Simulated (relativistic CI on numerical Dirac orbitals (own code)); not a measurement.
**Sensitivity of the levels of Rn46+ to α and to the nuclear radius**

Calculated at this level of theory: Dirac-Coulomb-Breit CI, KLI orbitals optimised for each configuration, derivatives by finite differences, unscaled Slater integrals, QED left out (own radial code, finite nucleus).

CI space (outside the closed core [Ar] 3d10 4s2): 4p⁶4d⁴, 4p⁶4d³4f, 4p⁵4d⁵, 4p⁶4d²4f², 4p⁶4d²5s². Levels of other configurations are missing.

With x = (α/α₀)² − 1 an excitation energy changes as ω = ω₀ + qx; K = 2q/ω₀ is the relative enhancement. Terms are leading LS components, so labels can repeat. The field-shift factor is F = δν/δ⟨r²⟩ for the transition from the lowest level.

Lowest level 4p⁶4d⁴ ³P0.

| Level | ω₀ (cm⁻¹) | q (cm⁻¹) | K | F (GHz/fm²) |
| --- | --- | --- | --- | --- |
| 4p⁶4d⁴ ⁵D1 | 290202 | 335900 | 2.32 | 17 |
| 4p⁶4d⁴ ³F4 | 344815 | 333800 | 1.94 | 17.7 |
| 4p⁶4d⁴ ⁵D2 | 354041 | 345400 | 1.95 | 18.3 |
| 4p⁶4d⁴ ³F3 | 367836 | 341700 | 1.86 | 18.3 |
| 4p⁶4d⁴ ⁵D0 | 616754 | 670000 | 2.17 | 34.5 |
| 4p⁶4d⁴ ⁵D2 | 618303 | 660900 | 2.14 | 34.1 |
| 4p⁶4d⁴ ³H4 | 633052 | 670800 | 2.12 | 34.7 |
| 4p⁶4d⁴ ⁵D3 | 638582 | 671300 | 2.1 | 34.8 |
| 4p⁶4d⁴ ³H5 | 658777 | 666700 | 2.02 | 34.9 |
| 4p⁶4d⁴ ³D1 | 674186 | 675100 | 2 | 35.4 |
| 4p⁶4d⁴ ¹I6 | 674389 | 666300 | 1.98 | 35.1 |
| 4p⁶4d⁴ ³F3 | 688586 | 665100 | 1.93 | 35.2 |
| 4p⁶4d⁴ ³G4 | 694296 | 670300 | 1.93 | 35.5 |
| 4p⁶4d⁴ ³F2 | 698270 | 671500 | 1.92 | 35.6 |
| 4p⁶4d⁴ ³F2 | 745715 | 672400 | 1.8 | 36.3 |
| 4p⁶4d⁴ ³F4 | 768660 | 674400 | 1.75 | 36.7 |
| 4p⁶4d⁴ ¹D2 | 817732 | 683000 | 1.67 | 37.7 |
| 4p⁶4d⁴ ³P0 | 880501 | 701800 | 1.59 | 39.3 |
| 4p⁶4d⁴ ⁵D4 | 960140 | 1.001e+06 | 2.08 | 52 |
| 4p⁶4d⁴ ³F3 | 963801 | 1e+06 | 2.08 | 52.1 |
| 4p⁶4d⁴ ³D1 | 983281 | 1e+06 | 2.04 | 52.3 |
| 4p⁶4d⁴ ³G5 | 993901 | 1.005e+06 | 2.02 | 52.6 |
| 4p⁶4d⁴ ³H6 | 999074 | 1.003e+06 | 2.01 | 52.6 |

At this charge energies of transitions that change n are usually good to better than 1 %, and those within a shell (Δn = 0) to a few per cent.
